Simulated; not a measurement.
All-electron atom: the fermium ion Fm1.5+ in [Rn] 5f(up 6, down 6) 7s(up 0.5, down 0) (fractional occupations, a model configuration). All-electron calculation, scalar-relativistic Kohn-Sham, BLYP, spin-polarised, spherical densities, point nucleus. Program: a radial shooting solver on a logarithmic mesh with Libxc functionals.

X-ray form factor f0, the Fourier transform of the density (f0(0) = 98.5):

sin(theta)/lambda (1/angstrom)  f0 (electrons)
0.05                                    97.433
0.1                                     94.516
0.15                                    90.377
0.2                                     85.627
0.25                                    80.718
0.3                                     75.948
0.4                                     67.410
0.5                                     60.391
0.6                                     54.636
0.8                                     45.738
1                                       39.161
1.25                                    32.913
1.5                                     27.891
2                                       20.256

Cost: the calculation behind this took 0.53 s (wall time) on one thread (processor not recorded).
